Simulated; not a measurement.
`C[SiH2]B(C)C` + NH₃ → `C[SiH2]N` + `CBC`  (cleavage of the Si–B bond)

Isolated molecules relaxed with PBE0-D4/def2-TZVP; ΔE leaves out vibrations. CCSD(T)/CBS adds triple-zeta CCSD(T) − MP2 to the extrapolated MP2 energy (def2 sets, frozen cores). This one scheme is used for every species. DFT in def2-TZVPP. Each species was taken in one conformer, which may not be the lowest.

```csv
level,ΔE (kJ/mol)
PBE-D4,-51.5
CCSD(T)/def2-TZVPP,-66.1
```

Task: What does CCSD(T)/CBS give? (Best estimate.)

Result: the program gave: -67.1 kJ/mol. The listed levels differ from it by 15.6, 1.0 kJ/mol.

Largest T1 diagnostic among the species: 0.011.

In def2-TZVPP, CCSD(T) changes the Hartree–Fock value by +25.7 kJ/mol (the triples alone add +3.6 kJ/mol) and MP2 changes it by +19.0 kJ/mol. The D4 term adds +7.5 kJ/mol with B3LYP and +4.6 kJ/mol with PBE0; it sums over pairs of atoms, weighted by their polarisabilities, and B3LYP, whose exchange is more repulsive, gets the larger term.

B3LYP here is the variant with VWN-RPA as its local correlation; programs differ in this.

CCSD(T)/CBS has its own doubt, a few kJ/mol and more with outer-core shells, so smaller differences from it don't rank the levels.

Wall-clock times of runs on species here (4 to 16 atoms): PBE-D4/def2-TZVPP single point (4 runs), 1.1 to 3 s each on 2 to 4 threads; PBE0-D4/def2-TZVP vibrational analysis (3 runs), 7.5 to 96 s each on 2 threads. They ran on AMD EPYC 7R13 or Arm Neoverse V2 (where recorded). Some hosts were shared with other jobs. The program was a development build.
